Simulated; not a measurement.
Neutral darmstadtium, configuration [Rn] 5f14 6d9 7s1 (a chosen configuration; the ground configuration is not known).

Method: scalar-relativistic Kohn-Sham, PW91, spin-unpolarised, spherical densities, finite nucleus; Fermi nuclear charge, rms radius 6.05 fm (estimated from 0.836 A^(1/3) + 0.57 fm); computed with a radial shooting solver on a logarithmic mesh with Libxc functionals.

Energy parts (eV):
part                       energy
total                 -1215730.63
kinetic                1583934.82
electron-nucleus      -3217701.95
Hartree                 436055.31
exchange-correlation    -18018.81

Orbitals (lengths in bohr, moments of r in powers of bohr; <r^-3> diverges for s and p1/2; r(max) is where P^2 peaks):
orbital  occ.  eigenvalue (eV)    r(max)  <r^-3>      <r>
1s          2        -182929.7  0.005536       -  0.01016
2s          2        -36900.62   0.03555       -  0.04262
2p          6        -28090.85   0.03264  106400  0.04255
3s          2        -9832.832    0.1026       -   0.1111
3p          6        -7475.781    0.1106   27780   0.1201
3d         10        -5986.458   0.09151    2505   0.1107
4s          2        -2772.407    0.2274       -   0.2371
4p          6        -2009.089    0.2531    7996   0.2647
4d         10        -1442.121    0.2558   678.2   0.2733
4f         14        -907.5985    0.2159   159.0   0.2601
5s          2        -699.7536    0.4545       -   0.4698
5p          6        -447.2971    0.5186    2247   0.5418
5d         10        -242.9740    0.5714   166.8   0.6136
6s          2        -118.1408    0.9107       -   0.9746
5f         14         -55.7613    0.6394   27.25   0.7518
6p          6         -52.7569     1.109   419.6    1.229
7s          1          -8.0341     2.222       -    2.652
6d          9          -5.7692     1.494   14.93    1.942

The highest occupied level is 6d at -5.769 eV. Summed over all electrons, <r^2> = 79.62 bohr^2, which gives a Langevin (diamagnetic) susceptibility term of -63.1 x 10^-6 cm^3/mol. The electron density at the nucleus is 3.363e+07 e/bohr^3 (large components only).

Run time: the run behind this took 0.28 s of wall time on one thread (processor not recorded).
